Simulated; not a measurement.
Reaction (substitution at a C–C bond): `O=CCC=O` + `CB(C)O` → `CB(C)OC=O` + acetaldehyde

Program: an electronic-structure code. Geometries: PBE0-D4/def2-TZVP. ΔE: electronic, gas phase. CCSD(T)/CBS adds triple-zeta CCSD(T) − MP2 to the extrapolated MP2 energy (def2 sets, frozen cores). This one scheme is used for every species. One conformer a species, not always the lowest.

| species | CCSD(T)/CBS(def2) energy (Eh) |
| --- | --- |
| `O=CCC=O` | -266.87212 |
| `CB(C)O` | -180.36349 |
| `CB(C)OC=O` | -293.57625 |
| `CC=O` | -153.66816 |

Q: Work out ΔE.

A: ΔE = (-293.57625) + (-153.66816) − (-266.87212) − (-180.36349) = -0.00880 Eh = -5.5 kcal/mol.

Largest T1 diagnostic among the species: 0.016.

At CCSD(T), def2-SVP lies −1.3 kcal/mol from the extrapolated value and def2-TZVPP −0.4 kcal/mol. Leaving LDA and LC-ωPBE aside and taking each functional with its dispersion term where it has one, the values, not all of them listed here, spread over 1.8 kcal/mol, from BHLYP-D4 to revPBE-D4. LDA lies −1.4 kcal/mol from PBE without D4.

Wall times of runs on species here (7 to 13 atoms): LC-wPBE/def2-TZVPP single point (2 runs), 0.8 to 3 s each on 4 threads; PBE0-D4/def2-TZVP vibrational analysis (4 runs), 21 s to 5.7 min each on 2 to 4 threads. The processor was Arm Neoverse V1 (where recorded). Some hosts were shared with other jobs. The program was a development build.
